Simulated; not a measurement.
Values are calculated unless marked as measured or tabulated.
Polarisability of the radium ion Ra+, [Rn] 7s1, at imaginary frequency. Level of theory: scalar-relativistic Kohn-Sham, LB94 model potential, spin-unpolarised, spherical densities, finite nucleus; Fermi nuclear charge, rms radius 5.7211 fm (a radial shooting solver on a logarithmic mesh with Libxc functionals). Response by self-consistent Sternheimer equations with the Hartree and adiabatic LDA kernel, the relativistic mass of each level held fixed and spin-orbit coupling left out.

| w (hartree) | alpha1(iw) (bohr^3) | alpha2(iw) (bohr^5) |
|---|---|---|
| 0.00266 | 69.30 | 2017 |
| 0.0143 | 68.76 | 1890 |
| 0.0360 | 65.94 | 1438 |
| 0.0697 | 58.43 | 923.2 |
| 0.118 | 46.24 | 607.7 |
| 0.186 | 33.34 | 423.3 |
| 0.280 | 23.31 | 293.2 |
| 0.413 | 16.42 | 195.0 |
| 0.605 | 11.50 | 123.8 |
| 0.892 | 7.666 | 74.43 |
| 1.35 | 4.701 | 41.20 |
| 2.12 | 2.609 | 20.15 |
| 3.59 | 1.264 | 8.224 |
| 6.94 | 0.4709 | 2.525 |
| 17.5 | 0.1083 | 0.4420 |

Static values: alpha1 = 69.32 bohr^3 (10.27 angstrom^3; uncoupled 100.3), alpha2 = 2022 bohr^5, alpha3 = 18500 bohr^7. C6 = 723.1, C8 = 60120, triple-dipole C9 = 33270 atomic units. One-pole (London) frequency 4 C6 / (3 alpha1^2) = 0.201 hartree, against 0.422 for minus the highest occupied eigenvalue.

Timing: the calculation behind this took 1.9 s of wall time on one thread (processor not recorded).
